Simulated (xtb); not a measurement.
xtb input (GFN2-xTB):

```bash
xtb mol.xyz --gfn 2 --ohess tight --chrg 0 --uhf 1
```
mol.xyz:
```
20

C     -1.15923188    -0.42676870     1.35081796
C     -0.51869128    -0.37015942    -0.11117224
C     -0.83941294     0.96403670    -0.75439012
C     -1.14594838    -1.57898828    -0.88499247
C      1.00523175    -0.63188040    -0.04972830
C      1.79035426     0.47654634     0.77367988
C      2.65081074     1.27990223     0.20971328
H     -0.90550432    -1.34083910     1.87141965
H     -0.82402606     0.47387314     1.89203156
H     -2.23361906    -0.32045510     1.22132251
H     -1.99565642     1.05067297    -0.92883465
H     -0.55539786     1.79616513    -0.17757466
H     -0.43987336     0.99224088    -1.77672721
H     -2.19434644    -1.43246962    -1.00820724
H     -0.95244604    -2.51108308    -0.41877025
H     -0.73597415    -1.53416537    -1.93082976
H      1.42389286    -0.70278515    -0.99322403
H      1.61281050     0.55767925     1.84998659
H      3.14791199     2.00668893     0.78555947
H      2.85417219     1.23092189    -0.84147241
```

End of the output:

```
       5    243.25    -0.53039 ( 99.82%)    -0.58779 (  0.18%)    -0.53049
       6    286.80    -0.44506 ( 99.91%)    -0.53902 (  0.09%)    -0.44515
   ------------------------------------------------------------------------

   temp. (K)  partition function   enthalpy   heat capacity  entropy
                                   cal/mol     cal/K/mol   cal/K/mol   J/K/mol
 298.15  VIB   189.                 4023.279     27.739     23.145
         ROT  0.277E+06              888.752      2.981     27.887
         INT  0.524E+08             4912.031     30.720     51.032
         TR   0.927E+27             1481.254      4.968     39.615
         TOT                        6393.2848    35.6884    90.6469   379.2667

       T/K    H(0)-H(T)+PV         H(T)/Eh          T*S/Eh         G(T)/Eh
   ------------------------------------------------------------------------
    298.15    0.101883E-01    0.186976E+00    0.430693E-01    0.143907E+00
   ------------------------------------------------------------------------

         :::::::::::::::::::::::::::::::::::::::::::::::::::::
         ::                  THERMODYNAMIC                  ::
         :::::::::::::::::::::::::::::::::::::::::::::::::::::
         :: total free energy         -21.394877075768 Eh   ::
         ::.................................................::
         :: total energy              -21.538783672967 Eh   ::
         :: zero point energy           0.176787521814 Eh   ::
         :: G(RRHO) w/o ZPVE           -0.032880924615 Eh   ::
         :: G(RRHO) contrib.            0.143906597198 Eh   ::
         :::::::::::::::::::::::::::::::::::::::::::::::::::::

optimized geometry written to: xtbopt.xyz

           -------------------------------------------------
          | TOTAL ENERGY              -21.538783672967 Eh   |
          | TOTAL ENTHALPY            -21.351807803304 Eh   |
          | TOTAL FREE ENERGY         -21.394877075768 Eh   |
          | GRADIENT NORM               0.000223751287 Eh/α |
          | HOMO-LUMO GAP               4.104788295552 eV   |
           -------------------------------------------------

------------------------------------------------------------------------
------------------------------------------------------------------------
 total:
Note: The following floating-point exceptions are signalling: IEEE_UNDERFLOW_FLAG IEEE_DENORMAL
normal termination of xtb
 SCF:
 ANC optimizer:
 analytical hessian:
```
